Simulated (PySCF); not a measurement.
A PySCF script (with the pyscf-properties extension) for the NMR shieldings of `C[CH2][Ge@H]([CH3])[SiH3]`, C3H12GeSi, on a GFN2-xTB geometry:

```python
import basis_set_exchange as bse
import numpy as np
from pyscf import gto, dft
from pyscf.prop import nmr

atoms = """
C     2.058475   -0.322161   -0.223107
C     1.164694   -0.451834    1.002361
Ge   -0.744852   -0.021444    0.600746
C    -1.474513   -1.477320   -0.532624
Si   -1.031595    2.105432   -0.358153
H     2.025931    0.693499   -0.615924
H     1.733381   -1.000287   -1.010526
H     3.093751   -0.558542    0.019866
H     1.527995    0.213588    1.787555
H     1.228996   -1.466930    1.398419
H    -1.468014   -0.161844    1.939365
H    -1.005512   -1.468817   -1.513806
H    -2.545820   -1.363758   -0.677261
H    -1.297846   -2.451347   -0.083334
H    -0.470648    3.151300    0.497920
H    -0.356851    2.182421   -1.656762
H    -2.444568    2.410075   -0.584645
"""
names = dict.fromkeys(["C", "Ge", "Si", "H"], "pcSseg-1")
basis = {el: gto.basis.parse(bse.get_basis(n, elements=[el], fmt="nwchem")) for el, n in names.items()}
mol = gto.M(atom=atoms, basis=basis, charge=0, verbose=0)
mf = dft.RKS(mol, xc="PBE0")
mf.grids.level = 2
mf.grids.alignment = dft.numint.BLKSIZE   # the property module wants whole blocks of grid points
mf.conv_tol = 1e-9
mf.kernel()

calc = nmr.RKS(mf)   # GIAO
C = mf.mo_coeff
Co = C[:, mf.mo_occ > 0]
resp = mf.gen_response(singlet=True, hermi=2)
def vind(x):   # induced exchange potential for any number of trial vectors
    d = np.einsum("pi,xij,qj->xpq", C, 2 * x.reshape(-1, C.shape[1], Co.shape[1]), Co, optimize=True)
    return np.einsum("xpq,pi,qj->xij", resp(d - d.transpose(0, 2, 1)), C, Co, optimize=True).ravel()
mo1, _ = nmr.rhf.solve_mo1(calc, with_cphf=vind)
sigma = calc.kernel(mo1)
for i, s in enumerate(sigma):   # ppm
    print("%2d %-2s %9.2f" % (i, mol.atom_pure_symbol(i), np.trace(s) / 3))
```

Question: Give the expected output.

Answer: 
```
 0 C     173.86
 1 C     173.83
 2 Ge   1486.50
 3 C     192.25
 4 Si    464.75
 5 H      30.74
 6 H      30.62
 7 H      30.23
 8 H      30.66
 9 H      30.70
10 H      27.48
11 H      31.30
12 H      31.45
13 H      31.46
14 H      28.27
15 H      28.16
16 H      28.30
```

These numbers come from an equivalent density-fitted implementation of the same equations, which agrees with the script to about 0.01 ppm for H and up to a few tenths of a ppm for heavy atoms, so last digits may differ.

Relativistic effects, spin–orbit coupling among them, are left out; they matter for Ge and for the light atoms bonded to it.

Size and cost of the density-fitted run: 176 basis functions, 33 s wall time on 1 thread of an Arm Neoverse V1, shared host; peak memory 0.84 GiB.
